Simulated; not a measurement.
Reaction (alkene loss): `CC(C)(C)O[Si]O` → `O[Si]O` + `C=C(C)C`

Gas-phase electronic energies from the program, PBE0-D4/def2-TZVP geometries. CBS: MP2 limit from def2 TZ/QZ plus the TZ coupled-cluster correction, frozen cores. This one scheme is used for every species. DFT in def2-TZVPP. B3LYP here is the variant with VWN-RPA as its local correlation; programs differ in this. One conformer a species, not always the lowest.

Task: Is it downhill or uphill in electronic energy at CCSD(T)/CBS, and by how much? (Estimate.)

Result: The calculation gave: Uphill: ΔE = +64.2 kJ/mol.

Task: What do these levels give: PBE-D4, revPBE-D4, r2SCAN-D4, B3LYP-D4, B2PLYP, PBE-QIDH, r2SCAN, r2SCANh, CCSD/def2-SVP, CCSD(T)/def2-SVP, MP2/def2-TZVPP, SCS-MP2/def2-TZVPP? (Estimate.)

Result: the program gave: PBE-D4 65.6, revPBE-D4 65.8, r2SCAN-D4 70.2, B3LYP-D4 58.2, B2PLYP 49.4, PBE-QIDH 74.6, r2SCAN 65.6, r2SCANh 67.5, CCSD/def2-SVP 81.9, CCSD(T)/def2-SVP 84.5, MP2/def2-TZVPP 69.8, SCS-MP2/def2-TZVPP 61.4 kJ/mol.

Largest T1 diagnostic among the species: 0.015.

From PBE to PBE0 (25 % exact exchange), in def2-TZVPP and without D4, ΔE moves by +10.4 kJ/mol. In def2-TZVPP, CCSD(T) changes the Hartree–Fock value by +31.0 kJ/mol (the triples alone add +3.2 kJ/mol) and MP2 changes it by +35.9 kJ/mol. The D4 term adds +23.3 kJ/mol with B3LYP and +13.2 kJ/mol with PBE0; it sums over pairs of atoms, weighted by their polarisabilities, and B3LYP, whose exchange is more repulsive, gets the larger term.

Wall times of runs on species here (5 to 17 atoms): revPBE-D4/def2-TZVPP single point (3 runs), 0.6 to 9.5 s each on 2 to 4 threads, plus one NVIDIA H100 GPU for one of the runs; PBE0-D4/def2-TZVP vibrational analysis (2 runs), 16 to 95 s each on 2 to 4 threads. They ran on AMD EPYC 7R13 or Arm Neoverse V1 (where recorded). Some hosts and some GPUs were shared, so the times are rough. The program was a development build.
